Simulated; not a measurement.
Basis sets compared for Hf(C5H4Me)2(CCH)2 (C₁₆H₁₆Hf). Total charge 0; singlet. Geometry PBE-D4/def2-SVP. The program on 2 threads of AMD EPYC 7R13 on a shared host and a share (18 GiB) of an NVIDIA H100 80GB HBM3; times are rough, and most runs start from earlier orbitals.

```xyz
33

Hf   -0.106   -0.265   -0.161
C    -1.355    0.146    2.045
C    -2.770    0.642    2.042
C    -0.933   -1.223    2.042
C     0.491   -1.262    2.052
C     0.965    0.089    2.066
C    -0.172    0.949    2.068
H    -2.841    1.635    1.556
H    -3.156    0.741    3.079
H    -3.432   -0.056    1.493
H    -1.602   -2.091    2.014
H     1.112   -2.167    2.064
H     2.014    0.408    2.095
H    -0.151    2.045    2.068
C     2.035    0.193   -1.475
C     2.782    1.487   -1.336
C     2.239   -0.999   -0.716
C     1.353   -2.010   -1.202
C     0.604   -1.450   -2.280
C     1.010   -0.095   -2.437
H     2.120    2.354   -1.525
H     3.621    1.533   -2.063
H     3.217    1.601   -0.323
H     2.972   -1.119    0.092
H     1.270   -3.037   -0.824
H    -0.171   -1.963   -2.860
H     0.603    0.621   -3.161
C    -1.950   -1.330   -0.760
C    -3.027   -1.845   -1.098
H    -3.968   -2.283   -1.406
C    -0.605    1.818   -0.728
C    -0.933    2.967   -1.062
H    -1.236    3.964   -1.360
```

In the def2 sets Hf takes a core potential; there is no spin–orbit coupling. Single mean-field runs in def2-TZVP are fitted with def2-universal-jkfit.

Binding counts from free atoms (Hf triplet, C triplet, H doublet) in the same basis, without a counterpoise term.

| level | functions | energy (Eh) | HOMO (eV) | LUMO (eV) | binding per atom (eV) | wall time |
| --- | --- | --- | --- | --- | --- | --- |
| PBE-D4/def2-SVP | 336 | -666.1046 | -5.55 | -2.46 | 5.15 | 11 s |
| PBE0-D4/def2-SVP | 336 | -666.1401 | -6.58 | -1.69 | 5.05 | 12 s |

**Question.** Estimate the rows for PBE-D4/def2-TZVP (with forces), PBE0-D4/def2-TZVP.

**Answer.** 
```csv
level,functions,energy (Eh),HOMO (eV),LUMO (eV),binding per atom (eV),wall time
PBE-D4/def2-TZVP (with forces),632,-666.7761,-5.58,-2.51,5.09,14 s
PBE0-D4/def2-TZVP,632,-666.8057,-6.55,-1.70,5.00,13 s
```
